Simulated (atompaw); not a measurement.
## Scattering properties, PAW (atompaw) potential for nickel

```json
{"Element": "nickel", "Generator": "atompaw 4.2.0.5", "Type": "PAW", "Functional": "PBE", "Relativity": "scalar-relativistic", "Frozen core": "[Ne]", "Valence charge": "18", "Reference configuration": "3s2 3p6 3d8 4s1 4p0 (charge +1)", "Partial waves": "3s (bound): rc 1.15 bohr; 4s (bound): rc 1.20 bohr; 3p (bound): rc 0.90 bohr; 4p (bound, empty): rc 1.20 bohr; 3d (bound): rc 0.75 bohr; 3d channel at -0.5 Ry: rc 0.75 bohr", "Local potential": "troulliermartins scheme with l = 3 at 0 Ry, radius 1.00 bohr", "Core correction": "smooth core density matched at 1.10 bohr", "Augmentation charge": "sinc compensation charge, radius 0.85 bohr; PAW radius 1.20 bohr; waves and projectors: custom rrkj vanderbiltortho"}
```

The phase is arctan(r·u′/u) with u = r·R(r), unwrapped; energies in Ry, scanned from -11 to 5 Ry. A pole is an energy at which the radial function vanishes at the test radius. The pseudo phase is shifted by a multiple of π to meet the all-electron one at the reference energy, and phase errors are pseudo minus all-electron; the curves can meet again beyond the range given. Levels narrower than the energy grid can be missing from the lists of poles.

| channel | radius (bohr) | reference energy (Ry) | poles, all-electron | poles, pseudo | unbroken range about the reference energy with phases within 0.05 rad | phase error 1 Ry above the reference energy (rad) |
| --- | --- | --- | --- | --- | --- | --- |
| s | 1.21 | -0.97 | -7.10 | -7.10 | the whole range | +0.000 |
| p | 1.21 | -0.56 | -3.88 | -3.88 | the whole range | +0.000 |
| d | 1.21 | -1.32 | 1.08 | 1.08 | the whole range | -0.000 |

Phases in the d channel:

```
E (Ry)  all-electron  pseudo
-11.00         1.305   1.305
-10.76         1.302   1.302
-10.52         1.298   1.298
-10.28         1.294   1.294
-10.04         1.290   1.290
 -9.80         1.286   1.286
 -9.56         1.281   1.281
 -9.32         1.276   1.276
 -9.08         1.272   1.272
 -8.84         1.266   1.266
 -8.60         1.261   1.261
 -8.36         1.255   1.255
 -8.12         1.249   1.249
 -7.88         1.242   1.242
 -7.64         1.235   1.235
 -7.40         1.227   1.227
 -7.16         1.219   1.219
 -6.92         1.210   1.210
 -6.68         1.200   1.200
 -6.44         1.190   1.190
 -6.20         1.179   1.179
 -5.96         1.166   1.166
 -5.72         1.152   1.152
 -5.48         1.137   1.137
 -5.24         1.119   1.119
 -5.00         1.100   1.100
 -4.76         1.077   1.077
 -4.52         1.051   1.051
 -4.28         1.021   1.021
 -4.04         0.986   0.986
 -3.80         0.943   0.943
 -3.56         0.891   0.891
 -3.32         0.827   0.827
 -3.08         0.745   0.745
 -2.84         0.639   0.639
 -2.60         0.499   0.499
 -2.36         0.316   0.316
 -2.12         0.082   0.082
 -1.88        -0.193  -0.193
 -1.64        -0.474  -0.474
 -1.40        -0.724  -0.724
 -1.16        -0.924  -0.924
 -0.92        -1.077  -1.077
 -0.68        -1.194  -1.194
 -0.44        -1.284  -1.284
 -0.20        -1.355  -1.355
  0.04        -1.412  -1.412
  0.28        -1.459  -1.459
  0.52        -1.498  -1.498
  0.76        -1.532  -1.532
  1.00        -1.562  -1.562
  1.24        -1.587  -1.587
  1.48        -1.611  -1.611
  1.72        -1.632  -1.632
  1.96        -1.651  -1.651
  2.20        -1.669  -1.669
  2.44        -1.687  -1.687
  2.68        -1.703  -1.703
  2.92        -1.718  -1.718
  3.16        -1.733  -1.733
  3.40        -1.748  -1.748
  3.64        -1.762  -1.762
  3.88        -1.776  -1.776
  4.12        -1.791  -1.791
  4.36        -1.805  -1.805
  4.60        -1.819  -1.819
  4.84        -1.834  -1.834
```

The atompaw run behind this took 4.3 s on one thread (processor not recorded).
